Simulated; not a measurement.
Reactions of CH$_{6}$SeSn (`[CH3][SnH2][SeH]`).

Isolated molecules relaxed with PBE0-D4/def2-TZVP; ΔE leaves out vibrations. CBS: MP2 limit from def2 TZ/QZ plus the TZ coupled-cluster correction, frozen cores. This one scheme is used for every species. Functionals use def2-TZVPP. B3LYP here is the variant with VWN-RPA as its local correlation; programs differ in this. def2 core potentials past Kr. For Ga, Ge, Se, Sn outer-core shells are correlated without core-valence functions, which leaves a few kJ/mol of doubt a bond. Scalar relativity is left out up to krypton. One conformer a species, not always the lowest.

```csv
reaction,HF/CBS(def2) (kJ/mol),B3LYP-D4 (kJ/mol),ωB97M-V (kJ/mol),r2SCAN-D4 (kJ/mol)
`[CH3][SnH2][SeH]` + `[OH][AlH2]` → `[CH3][SnH2][O][AlH2]` + H₂Se,40,46,46,47
`[CH3][SnH2][SeH]` + `O=[C](S)[GaH2]` → `O=C(S)[SeH]` + `[CH3][SnH2][GaH2]`,57,37,43,36
`[CH3][SnH2][SeH]` + `[CH2]1[CH2][GeH2]1` → `[SeH][CH]1[CH2][GeH2]1` + `[CH3][SnH3]`,136,125,123,127
`[CH3][SnH2][SeH]` + `BC[SiH2]F` → `F[SiH2][SeH]` + `B[CH2][SnH2][CH3]`,43,23,22,20
`[CH3][SnH2][SeH]` + ethylene → `C=[CH][SnH2][CH3]` + H₂Se,114,103,100,104
`[CH3][SnH2][SeH]` + `[CH3][Al]([OH])[SiH2]F` → `[CH3][SnH2][SiH2]F` + `[CH3][Al]([OH])[SeH]`,-61,-62,-68,-66
`[CH3][SnH2][SeH]` + `FBN[SiH3]` → `[SiH3]NB[SeH]` + `[CH3][SnH2][F]`,107,94,96,91
`[CH3][SnH2][SeH]` + SiH₄ → `[CH3][SnH2][SiH3]` + H₂Se,71,57,57,55
```

(1) Give the CCSD(T)/CBS values in the same order. (Estimate.)

Largest T1 diagnostic: 0.017, for `O=[C](S)[GaH2]`.

## Answers

(1) The program gave: 47, 46, 128, 17, 101, -64, 93, 59 kJ/mol.

Wall-clock times of runs on species here (3 to 13 atoms): PBE0-D4/def2-TZVPP single point (23 runs), 0.45 to 6 s each; r2SCAN-D4/def2-TZVPP single point (23 runs), 1.1 to 8.5 s each; PBE0-D4/def2-TZVP relaxation (23 runs), 2 s to 3.3 min each; PBE0-D4/def2-TZVP vibrational analysis (18 runs), 4.5 s to 4.2 min each. They ran on 2 to 4 threads of various AMD EPYC, Arm Neoverse and Intel Xeon processors (where recorded). Some hosts were shared, so the times are rough. The program was a development build.
